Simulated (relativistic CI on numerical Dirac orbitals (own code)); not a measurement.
Th³⁸⁺: computed level list

Calculated at this level of theory: Dirac-Coulomb-Breit CI, separate exchange-only KLI orbitals for each configuration, a model potential for QED, unscaled Slater integrals (own radial code, finite nucleus).

Configuration list (outside the closed core [Ar] 3d10): 4s2 4p6 4d10 4f6, 4s2 4p6 4d9 4f7, 4s2 4p6 4d10 4f5 5s, 4s2 4p5 4d10 4f7, 4s2 4p6 4d10 4f5 5p, 4s2 4p6 4d10 4f4 5s2, 4s2 4p6 4d10 4f4 5s 5p, 4s2 4p6 4d10 4f5 6p, 4p6 4d10 4f8. Levels of other configurations are missing.

The lowest level is 4s2 4p6 4d10 4f6 5D_0, with 43 % of that term; Hund's rules for 4s2 4p6 4d10 4f6 give 7F with J = 0, of which the calculation keeps J, while another term leads.

```tsv
No.	Configuration	Term	J	E (cm⁻¹)	%	jj configuration (%)
1	4s2 4p6 4d10 4f6	5D	0	0.0	43	4f5/2^6 (93)
2	4s2 4p6 4d10 4f6	5D	1	61240.9	50	4f5/2^5 4f7/2 (92)
3	4s2 4p6 4d10 4f6	7F	2	99829.7	50	4f5/2^5 4f7/2 (51)
4	4s2 4p6 4d10 4f6	3H	6	121404.9	20	4f5/2^5 4f7/2 (89)
5	4s2 4p6 4d10 4f6	7F	3	122383.4	48	4f5/2^5 4f7/2 (49)
6	4s2 4p6 4d10 4f6	7F	4	137496.6	41	4f5/2^5 4f7/2 (48)
7	4s2 4p6 4d10 4f6	7F	5	143765.0	30	4f5/2^5 4f7/2 (51)
8	4s2 4p6 4d10 4f6	7F	0	146358.1	61	4f5/2^4 4f7/2^2 (82)
9	4s2 4p6 4d10 4f6	7F	6	176147.0	26	4f5/2^4 4f7/2^2 (81)
10	4s2 4p6 4d10 4f6	3F	2	176271.8	27	4f5/2^4 4f7/2^2 (57)
11	4s2 4p6 4d10 4f6	7F	1	186602.5	39	4f5/2^4 4f7/2^2 (65)
12	4s2 4p6 4d10 4f6	3G	3	187856.4	26	4f5/2^5 4f7/2 (40)
13	4s2 4p6 4d10 4f6	7F	4	200485.0	28	4f5/2^5 4f7/2 (37)
14	4s2 4p6 4d10 4f6	5L	7	202776.0	37	4f5/2^4 4f7/2^2 (95)
15	4s2 4p6 4d10 4f6	7F	5	203572.5	29	4f5/2^4 4f7/2^2 (49)
16	4s2 4p6 4d10 4f6	5D	2	213691.1	39	4f5/2^4 4f7/2^2 (77)
17	4s2 4p6 4d10 4f6	3M	10	220543.3	34	4f5/2^4 4f7/2^2 (94)
18	4s2 4p6 4d10 4f6	3H	5	221823.9	18	4f5/2^4 4f7/2^2 (80)
19	4s2 4p6 4d10 4f6	5L	8	223876.3	31	4f5/2^4 4f7/2^2 (86)
20	4s2 4p6 4d10 4f6	3F	3	226679.9	20	4f5/2^4 4f7/2^2 (79)
21	4s2 4p6 4d10 4f6	5H	4	228473.6	27	4f5/2^4 4f7/2^2 (76)
22	4s2 4p6 4d10 4f6	5L	6	232085.9	18	4f5/2^4 4f7/2^2 (57)
23	4s2 4p6 4d10 4f6	5G	2	234490.8	33	4f5/2^4 4f7/2^2 (79)
24	4s2 4p6 4d10 4f6	5L	9	237789.2	34	4f5/2^4 4f7/2^2 (78)
25	4s2 4p6 4d10 4f6	5H	4	244118.0	21	4f5/2^4 4f7/2^2 (89)
26	4s2 4p6 4d10 4f6	5G	3	246492.1	20	4f5/2^4 4f7/2^2 (75)
27	4s2 4p6 4d10 4f6	5I	5	248348.4	24	4f5/2^4 4f7/2^2 (87)
28	4s2 4p6 4d10 4f6	5K	6	250256.2	24	4f5/2^4 4f7/2^2 (81)
29	4s2 4p6 4d10 4f6	5I	7	251926.0	22	4f5/2^4 4f7/2^2 (66)
30	4s2 4p6 4d10 4f6	5D	0	258239.3	66	4f5/2^3 4f7/2^3 (51)
31	4s2 4p6 4d10 4f6	5K	8	259052.3	26	4f5/2^4 4f7/2^2 (83)
32	4s2 4p6 4d10 4f6	5I	6	259087.3	22	4f5/2^4 4f7/2^2 (87)
33	4s2 4p6 4d10 4f6	3H	4	261325.5	22	4f5/2^4 4f7/2^2 (69)
34	4s2 4p6 4d10 4f6	5G	3	267426.9	29	4f5/2^3 4f7/2^3 (62)
35	4s2 4p6 4d10 4f6	5K	5	267806.7	28	4f5/2^4 4f7/2^2 (47)
36	4s2 4p6 4d10 4f6	5K	7	271102.2	22	4f5/2^4 4f7/2^2 (64)
37	4s2 4p6 4d10 4f6	5F	1	272866.2	37	4f5/2^3 4f7/2^3 (67)
38	4s2 4p6 4d10 4f6	3H	6	275849.0	22	4f5/2^4 4f7/2^2 (48)
39	4s2 4p6 4d10 4f6	5G	2	276424.6	44	4f5/2^4 4f7/2^2 (67)
40	4s2 4p6 4d10 4f6	3F	4	280142.0	28	4f5/2^4 4f7/2^2 (49)
41	4s2 4p6 4d10 4f6	5I	8	281395.0	36	4f5/2^3 4f7/2^3 (55)
42	4s2 4p6 4d10 4f6	5H	3	287001.6	21	4f5/2^4 4f7/2^2 (55)
43	4s2 4p6 4d10 4f6	5G	2	287090.3	26	4f5/2^3 4f7/2^3 (58)
44	4s2 4p6 4d10 4f6	5L	10	291812.5	41	4f5/2^3 4f7/2^3 (92)
45	4s2 4p6 4d10 4f6	3H	5	293775.1	34	4f5/2^3 4f7/2^3 (50)
```

Energies count from the lowest computed level. Filled j subshells are mostly left out of the jj labels.

The mean weight of the leading LS term, summed over parents, in these 45 levels is 32 %, and that of the leading jj configuration (from the same eigenvectors) 69 %, so jj coupling describes them better and the LS labels are nominal.

At this charge energies of transitions that change n are usually good to better than 1 %, and those within a shell (Δn = 0) to a few per cent. Terms inside the open d or f shell come out 10 to 20 % too wide with unscaled integrals.

LS names give the leading component of a level, which can be under half, so a name can repeat, a term be missing and a line seem to break the LS rules.

The run behind this needed 9.7 s of wall time on one thread (processor not recorded).
